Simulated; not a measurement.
Trial structure: Al(Me)H (intended: SMILES [CH3][AlH]), bond Al1-H6 stretched by 0.5 A.

```xyz
6

Al    -0.2732    -1.3549    -0.1216
C      0.4359     0.4761     0.2999
H      0.2594     0.7561     1.3458
H     -0.0088     1.2683    -0.3173
H      1.5217     0.5259     0.1431
H     -1.9352    -1.6716    -1.3497
```
Charge 0, spin multiplicity 2.

What does the optimisation end at, by PBE-D3(BJ)/def2-TZVP, unrestricted?

After 16 energy evaluations the energy has fallen by 15.4 kcal/mol and the intended bonds are there. Against the start: Newly counted as bonds: Al1–H6 (2.09 → 1.62 Å). The end point (Cs): minimum.

Final geometry:
```xyz
6

Al    -0.1958    -1.2918    -0.5435
C      0.4276     0.4269     0.2116
H     -0.0467     0.5827     1.1955
H      0.0934     1.2513    -0.4412
H      1.5156     0.5014     0.3353
H     -1.7942    -1.4707    -0.7576
```

At the end point <S²> = 0.75. Bonds are judged by distance (1.2 times the sum of covalent radii, 1.32 for bridging hydrogen, 1.5 where pieces are held stiffly; atoms across a flat four-ring of two O, N, S or halogen bridges, and doubly bridged s-block atoms, are not joined).
